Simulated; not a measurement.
Reaction (redistribution): `BB1CC1` + `[AlH2][O][AlH2]` → `[AlH2][O]B1CC1` + `[BH2][AlH2]`

Calculated with an electronic-structure code (gas phase, PBE0-D4/def2-TZVP geometries, no zero-point term in ΔE). CCSD(T)/CBS is the MP2 limit (def2-TZVPP, def2-QZVPP) plus CCSD(T) − MP2 in def2-TZVPP, frozen cores. This one scheme is used for every species. Functionals use def2-TZVPP. B3LYP here is the variant with VWN-RPA as its local correlation; programs differ in this. Each species was taken in one conformer, which may not be the lowest.

```csv
level,ΔE (kJ/mol)
B3LYP,97.3
MP2/def2-TZVPP,101.4
SCS-MP2/def2-TZVPP,97.2
CCSD/def2-TZVPP,90.7
```

(1) What does CCSD(T)/CBS give? (An estimate is asked.)

Largest T1 diagnostic among the species: 0.014.

Answers

(1) The program gave: +94.9 kJ/mol. The listed levels differ from it by 2.4, 6.5, 2.3, -4.2 kJ/mol.

In def2-TZVPP, CCSD(T) changes the Hartree–Fock value by +10.8 kJ/mol (the triples alone add +2.2 kJ/mol) and MP2 changes it by +19.3 kJ/mol. From PBE to PBE0 (25 % exact exchange), in def2-TZVPP and without D4, ΔE moves by −4.6 kJ/mol.

CCSD(T)/CBS has its own doubt, a few kJ/mol and more with outer-core shells, so smaller differences from it don't rank the levels.

Wall times of runs on species here (6 to 11 atoms): PBE0-D4/def2-TZVPP single point (4 runs), 0.65 to 2.3 s each on 2 to 4 threads; CCSD(T)/def2-QZVPP single point, 3.7 min on 2 threads. They ran on various AMD EPYC, Arm Neoverse and Intel Xeon processors. The hosts were shared, so the times are rough. The program was a development build.
